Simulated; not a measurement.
Results of a calculation; reference values are marked as such.
Q: Numerical settings for the bohrium ion Bh2+, [Rn] 5f14 6d4 7s1. Code: a radial shooting solver on a logarithmic mesh with Libxc functionals. Model: Dirac Kohn-Sham, PBE, spin-unpolarised, spherical densities, finite nucleus; open shells are shared between the two j in proportion to 2j + 1; Fermi nuclear charge, rms radius 5.97 fm (estimated from 0.836 A^(1/3) + 0.57 fm). The defaults (mesh step 0.008 in ln r, mesh end at 40 bohr or more with all orbitals vanishing there, Anderson mixing 0.5 over 9 steps, residual threshold near 1e-9 with the energy settled to 1e-9 hartree or 1e-11 of itself, here a cap of 71 iterations) give E = -41791.648 hartree and 6d5/2 at -20.805 eV in 15 iterations. Times are rough (one thread of a shared host). One setting is changed at a time: mesh step in ln r 0.02; mesh step in ln r 0.005; mesh step in ln r 0.12; mesh end (bohr) 5; mesh end (bohr) 8; residual threshold 1e-16; residual threshold 1e-05; mixing 2.5; linear mixing, mixing 0.2; linear mixing, mixing 1; mixing history 2; iteration cap 5. Which runs fail to converge, and which converge to a wrong energy?

A: Not converged within the cap: mesh step in ln r 0.12; residual threshold 1e-16; linear mixing, mixing 0.2; linear mixing, mixing 1; iteration cap 5. Settings that end as converged yet miss the energy by more than 1 mhartree: mesh end (bohr) 5 (+0.0359 hartree).

Run times: 13 timed runs behind this (5 unconverged or failed) lasted 0.01 to 4.1 s of wall time each (median 0.27 s), on one thread of Arm Neoverse V1. The machines were shared, so the times are rough.
